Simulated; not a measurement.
Species: Rf3+. Configuration: [Hg] 5f14 6p5 7s2 (not the ground configuration).

Calculated with a radial shooting solver on a logarithmic mesh with Libxc functionals: scalar-relativistic Kohn-Sham, BLYP, spin-polarised, spherical densities, finite nucleus; open shells are filled with parallel spins first (spin-orbit coupling, left out, can overturn this in heavy ions); Fermi nuclear charge, rms radius 5.95 fm (estimated from 0.836 A^(1/3) + 0.57 fm).

Energy parts (hartree):
total: -38459.5079
kinetic: 48103.1356
electron-nucleus: -99875.3200
Hartree: 13905.5485
exchange-correlation: -592.8720

Orbitals (lengths in bohr, moments of r in powers of bohr; r(90%) holds 90 % of the orbital's charge):
| orbital | occ. | eigenvalue (hartree) | r(90%) |
|---|---|---|---|
| 1s up | 1 | -5795.042 | 0.0211 |
| 1s down | 1 | -5795.040 | 0.0211 |
| 2s up | 1 | -1139.805 | 0.0742 |
| 2s down | 1 | -1139.804 | 0.0742 |
| 2p up | 3 | -898.4724 | 0.0751 |
| 2p down | 3 | -898.4707 | 0.0751 |
| 3s up | 1 | -299.5865 | 0.180 |
| 3s down | 1 | -299.5854 | 0.180 |
| 3p up | 3 | -234.3680 | 0.194 |
| 3p down | 3 | -234.3668 | 0.194 |
| 3d up | 5 | -188.2840 | 0.183 |
| 3d down | 5 | -188.2828 | 0.183 |
| 4s up | 1 | -82.52346 | 0.374 |
| 4s down | 1 | -82.52156 | 0.374 |
| 4p up | 3 | -61.34002 | 0.414 |
| 4p down | 3 | -61.33804 | 0.414 |
| 4d up | 5 | -43.77683 | 0.437 |
| 4d down | 5 | -43.77472 | 0.437 |
| 4f up | 7 | -26.47921 | 0.436 |
| 4f down | 7 | -26.47723 | 0.436 |
| 5s up | 1 | -20.47921 | 0.739 |
| 5s down | 1 | -20.47525 | 0.739 |
| 5p up | 3 | -13.59673 | 0.851 |
| 5p down | 3 | -13.59325 | 0.851 |
| 5d up | 5 | -7.46121 | 0.997 |
| 5d down | 5 | -7.45624 | 0.996 |
| 6s up | 1 | -4.06491 | 1.60 |
| 6s down | 1 | -4.04094 | 1.60 |
| 6p up | 3 | -2.41532 | 2.03 |
| 6p down | 2 | -2.38771 | 2.03 |
| 5f up | 7 | -1.86987 | 1.45 |
| 5f down | 7 | -1.85681 | 1.44 |
| 7s up | 1 | -1.10049 | 3.71 |
| 7s down | 1 | -1.09391 | 3.72 |

The highest occupied level is 7s down at -29.767 eV. Spin moment in Bohr magnetons: 1. The spin density at the nucleus is -7.83 e/bohr^3 (1s -4.56, 2s 1.80, 3s 2.11, 4s 0.58, 5s 2.97, 6s -27.82, 7s 17.09). The density falls to 0.001 e/bohr^3 at r = 4.05 bohr. Summed over all electrons, <r^2> = 55.53 bohr^2, which gives a Langevin (diamagnetic) susceptibility term of -44 x 10^-6 cm^3/mol.

Cost: the run behind this took 0.47 s on one thread (processor not recorded).
